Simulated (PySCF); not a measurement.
## How methods differ on the ionisation energy of Sg⁹⁶⁺

Sg⁹⁶⁺ [Ne] (1S) → Sg⁹⁷⁺ [He] 2s2 2p5 (2P), as a difference of total energies. All numbers are calculated (PySCF 2.14, no relativity, point nucleus, in an even-tempered Gaussian basis (17 s from 95 bohr⁻², ratio 2.2; 10 p from 120 bohr⁻², ratio 2.2; 5 d from 470 bohr⁻², ratio 2.4; 5 f from 700 bohr⁻², ratio 2.4; 4 g from 1100 bohr⁻², ratio 2.4)). Correlated levels: nothing frozen; virtual orbitals above 40 to 60 times the deepest correlated orbital energy dropped. The calculations carry no spin-orbit coupling.

```
                 method  ionisation energy (eV)
                    UHF                 33616.1
                    LDA                 33604.3
                    PBE                 33607.2
                 r2SCAN                 33616.2
                  B3LYP                 33610.9
                   TPSS                 33606.7
SCS-MP2 (all electrons)                 33617.5
```

Problem. Estimate what PBE0 gives.

Solution. 33610.0 eV, closest to B3LYP among the rows shown.

Problem. Estimate what MP2 (all electrons) gives.

Solution. 33617.7 eV, closest to SCS-MP2 (all electrons) among the rows shown.

A first-order spin-orbit estimate (lowest level to lowest level, LS coupling) adds -1216.8 eV.

All relativistic terms are absent from these numbers, so their closeness to the reference says little about the methods.

For comparison: 34500 ± 400 eV (theoretical estimate listed by NIST; NIST Atomic Spectra Database, ionization energies).
